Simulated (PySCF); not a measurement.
**Bonding in `CC#CCN[Si@@H](N)F`**

Species: C₄H₉FN₂Si.
Atom-mapped SMILES: `[CH3:1][C:2]#[C:3][CH2:4][NH:5][Si@@H:6]([NH2:7])[F:8]` (hydrogens: H9, H10, H11 on C1; H12, H13 on C4; H14 on N5; H15 on Si6; H16, H17 on N7)

Structure used (GFN2-xTB), in Å, numbered top down from 1:
```
atom  x, y, z in Å
C1     1.784   -3.415   -0.107
C2     1.405   -2.026   -0.253
C3     1.121   -0.868   -0.378
C4     0.714    0.518   -0.529
N5    -0.607    0.741    0.029
Si6   -1.156    2.268    0.560
N7    -2.638    1.971    1.366
F8     0.051    2.825    1.488
H9     2.745   -3.488    0.401
H10    1.033   -3.943    0.481
H11    1.864   -3.887   -1.086
H12    0.752    0.782   -1.599
H13    1.417    1.164    0.005
H14   -1.286    0.095   -0.342
H15   -1.359    3.351   -0.391
H16   -3.132    2.754    1.758
H17   -2.715    1.172    1.973
```

Bond orders from the PBE0/pcSseg-1 density (PySCF). One conformer (not necessarily the lowest) at the GFN2-xTB geometry, without solvent, vibrations or thermal averaging.

How far do the computed orders between heavy atoms stray from the drawn ones?

The largest departure is 0.475, at C2–C3 (drawn triple, 2.525). Drawn single, order above 1.12: C1–C2 (1.215) and C3–C4 (1.193). Drawn double or triple, more than 0.30 short of the drawn order: C2–C3 (2.525).

Set the Mayer orders of the bonds beside their lengths.

```
   bond  drawn as  length (Å)  Mayer order
  C1–C2    single       1.447        1.215
  C2–C3    triple       1.199        2.525
  C3–C4    single       1.453        1.193
  C4–N5    single       1.451        0.980
 N5–Si6    single       1.708        1.009
 Si6–N7    single       1.713        1.077
 Si6–F8    single       1.621        0.913
  C1–H9    single       1.090        0.931
 C1–H10    single       1.090        0.928
 C1–H11    single       1.090        0.930
 C4–H12    single       1.102        0.917
 C4–H13    single       1.093        0.908
 N5–H14    single       1.008        0.929
Si6–H15    single       1.456        0.890
 N7–H16    single       1.005        0.947
 N7–H17    single       1.007        0.942
```

Bonds between the same two heavy elements. C–C: lowest C3–C4 (1.193, 1.453 Å), highest C2–C3 (2.525, 1.199 Å). N–Si: lowest N5–Si6 (1.009, 1.708 Å), highest Si6–N7 (1.077, 1.713 Å); in 1 of the 1 pairs the longer bond (by over 0.003 Å) has the higher order (by 0.02 or more).

Sum the orders of all bonds at each heavy atom with more than one neighbour and set the sums beside the valence in the SMILES.

C1 4.004 (drawn 4), C2 3.740 (drawn 4), C3 3.718 (drawn 4), C4 3.998 (drawn 4), N5 2.918 (drawn 3), Si6 3.889 (drawn 4), N7 2.966 (drawn 3). Orders between atoms that aren't bonded are not in these sums.

For a closed shell the Mayer order of atoms A and B is Σ (PS)μν (PS)νμ over the basis functions μ on A and ν on B, with P the density and S the overlap matrix.

These values come from a run that also computed NMR shieldings. Time: 68 s (with the writing of density and orbital grids); peak memory 0.84 GiB. Hardware: an Arm Neoverse N1 with one thread, no GPU, shared host.
